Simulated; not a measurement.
The europium ion Eu3+, configuration [Xe] 4f6. All-electron calculation, Dirac Kohn-Sham, PBE, spin-unpolarised, spherical densities, finite nucleus; open shells fill j = l - 1/2 first; Fermi nuclear charge, rms radius 5.1115 fm. Program: a radial shooting solver on a logarithmic mesh with Libxc functionals.

X-ray form factor f0, the Fourier transform of the density (f0(0) = 60):

| sin(theta)/lambda (1/angstrom) | f0 (electrons) |
|---|---|
| 0.05 | 59.352 |
| 0.1 | 57.522 |
| 0.15 | 54.812 |
| 0.2 | 51.603 |
| 0.25 | 48.247 |
| 0.3 | 44.998 |
| 0.4 | 39.283 |
| 0.5 | 34.663 |
| 0.6 | 30.850 |
| 0.8 | 24.847 |
| 1 | 20.624 |
| 1.25 | 17.263 |
| 1.5 | 15.015 |
| 2 | 11.352 |

Run time: the run behind this took 0.14 s of wall time on one thread of Arm Neoverse V2. The host was shared with other jobs, which can slow a run.
